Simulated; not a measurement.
A set of 12 reactions (ligand exchange), with CCSD(T)/CBS values in kJ/mol:

```tsv
reaction	ΔE
`FB(F)Cl` + `C=N` → `C=NB(F)F` + HCl	11.8
`B[SiH](F)C=C` + H–F → `C=C[SiH](F)F` + BH₃	-175.1
`O=C=NB(Cl)Cl` + H–F → `FB(Cl)Cl` + `N=C=O`	-32.4
`C[SiH]([SiH3])[NH][AlH2]` + `CC[Si]O` → `CC[Si]O[SiH3]` + `C[SiH2][NH][AlH2]`	-96.9
`[Cl][GeH2][GeH2][Cl]` + `N[Si](F)(F)Cl` → `F[Si](F)(Cl)[NH][GeH2][Cl]` + `[Cl][GeH3]`	3.6
`CB(S)C[SiH3]` + NH₃ → `CB(N)S` + `C[SiH3]`	-89.6
`[F][Zr]([F])([F])[SH]` + H₂Se → `[F][Zr]([F])([F])[SeH]` + H₂S	-8.8
`CB(S)C[SiH3]` + `[OH][In]([Cl])[Cl]` → `[SiH3][O][In]([Cl])[Cl]` + `CB(C)S`	-90.9
`N[Si]Cl` + CH₃OH → `CO[Si]N` + HCl	1.7
`BC(C)[SeH]` + `OB[SiH3]` → `BOB[SiH3]` + `CC[SeH]`	-107.8
`BN(C)[SiH2]Cl` + H–F → `BN(C)[SiH2]F` + HCl	-38.5
`FCOB[SiH3]` + `C[SeH]` → `C[Se]B[SiH3]` + `OCF`	13.1
```

Isolated molecules relaxed with PBE0-D4/def2-TZVP; ΔE leaves out vibrations. CCSD(T)/CBS adds triple-zeta CCSD(T) − MP2 to the extrapolated MP2 energy (def2 sets, frozen cores). This one scheme is used for every species. Functionals use def2-TZVPP. Elements past krypton have def2 core potentials. For Ge, In, Se, Zr outer-core shells are correlated without core-valence functions, which leaves a few kJ/mol of doubt a bond. Scalar relativity is left out up to krypton. One conformer a species, not always the lowest.

(1) Give the mean, mean absolute and largest difference (level minus CCSD(T)/CBS, kJ/mol) for: PBE-D4, PBE0-D4, ωB97X-V, ωB97M-V, B2PLYP, r2SCAN, PBE0, MP2/def2-TZVPP, SCS-MP2/def2-TZVPP, MP2/def2-QZVPP, SCS-MP2/def2-QZVPP, HF/CBS(def2), MP2/CBS(def2), CCSD/CBS(def2). (Estimate.)

The largest T1 diagnostic in the set is 0.018, for `N=C=O` (customary mark 0.02).

CCSD(T)/CBS is a level of theory with its own doubt, and the functionals carry their triple-zeta basis error, so these figures describe this set and don't rank the functionals.

## Answers

(1) Computed: 
```
             level   mean  mean absolute  largest
            PBE-D4    8.3           10.1     29.2
           PBE0-D4    5.8            6.9     19.5
           ωB97X-V   -0.1            3.5     11.1
           ωB97M-V   -0.2            3.7     10.6
            B2PLYP   -3.1            5.0     -9.9
            r2SCAN    0.7            4.3     -9.9
              PBE0    4.6            7.1     19.9
    MP2/def2-TZVPP   -1.3            3.1     -7.3
SCS-MP2/def2-TZVPP   -4.0            5.1    -12.2
    MP2/def2-QZVPP   -1.0            3.1     -7.5
SCS-MP2/def2-QZVPP   -3.7            4.6    -13.1
      HF/CBS(def2)  -13.0           17.5    -33.3
     MP2/CBS(def2)   -0.2            3.4      8.1
    CCSD/CBS(def2)   -1.5            2.3     -4.5
```

Wall times of runs on species here (2 to 15 atoms): PBE-D4/def2-TZVPP single point (43 runs), 0.2 to 4 s each on 2 to 4 threads, plus one NVIDIA H100 GPU for 2 of the runs; B97M-V/def2-TZVPP single point (36 runs), 0.45 to 15 s each on 2 to 4 threads; MP2/def2-QZVPP single point (30 runs), 3.6 to 37 s each on 2 to 4 threads, plus one NVIDIA H100 GPU for 2 of the runs; PBE0-D4/def2-TZVP vibrational analysis (35 runs), 1.2 s to 3.5 min each on 2 to 4 threads. They ran on various AMD EPYC, Arm Neoverse and Intel Xeon processors (where recorded). Some hosts and some GPUs were shared with other jobs. The program was a development build.
